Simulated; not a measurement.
Consider the formal exchange of groups at the Si–Si bond: `C[SiH]([SiH3])[SeH]` + `NCS` → `C[SiH](S)[SeH]` + `NC[SiH3]`.

Program: an electronic-structure code. Geometries: PBE0-D4/def2-TZVP. ΔE: electronic, gas phase. CCSD(T)/CBS adds triple-zeta CCSD(T) − MP2 to the extrapolated MP2 energy (def2 sets, frozen cores). DFT in def2-TZVPP. For Se outer-core shells are correlated without core-valence functions, which leaves a few kJ/mol of doubt a bond. Scalar relativity is left out up to krypton. Each species was taken in one conformer, which may not be the lowest.

```
             level  ΔE (kcal/mol)  difference from CCSD(T)/CBS
            PBE-D4          -19.8                          3.1
         r2SCAN-D4          -22.3                          0.6
           PBE0-D4          -21.0                          1.9
           ωB97X-V          -22.2                          0.7
           ωB97M-V          -24.1                         -1.2
            B2PLYP          -23.0                         -0.1
               PBE          -19.8                          3.1
              PBE0          -20.9                          2.0
     HF/def2-TZVPP          -23.8                         -0.9
   CCSD/def2-TZVPP          -22.8                          0.1
CCSD(T)/def2-TZVPP          -22.6                          0.3
    MP2/def2-QZVPP          -24.9                         -2.0
SCS-MP2/def2-QZVPP          -24.2                         -1.3
      HF/CBS(def2)          -23.8                         -0.9
     MP2/CBS(def2)          -25.1                         -2.2
    CCSD/CBS(def2)          -23.1                         -0.2
       CCSD(T)/CBS          -22.9                            0
```

Largest T1 diagnostic among the species: 0.010.

From PBE to PBE0 (25 % exact exchange), in def2-TZVPP and without D4, ΔE moves by −1.2 kcal/mol.

CCSD(T)/CBS has its own doubt, a few kJ/mol and more with outer-core shells, so smaller differences from it don't rank the levels.

Wall times of runs on species here (8 to 12 atoms): PBE-D4/def2-TZVPP single point (4 runs), 1.6 to 3.2 s each; r2SCAN-D4/def2-TZVPP single point (4 runs), 3.3 to 6.5 s each; wB97X-V/def2-TZVPP single point (4 runs), 5.5 to 12 s each; wB97M-V/def2-TZVPP single point (4 runs), 7 to 17 s each; PBE0-D4/def2-TZVP relaxation (4 runs), 16 to 40 s each; CCSD(T)/def2-TZVPP single point (4 runs), 24 s to 5.2 min each. They ran on 2 to 4 threads of Arm Neoverse V1 or Arm Neoverse V2. The hosts were shared, and the program was a development build.
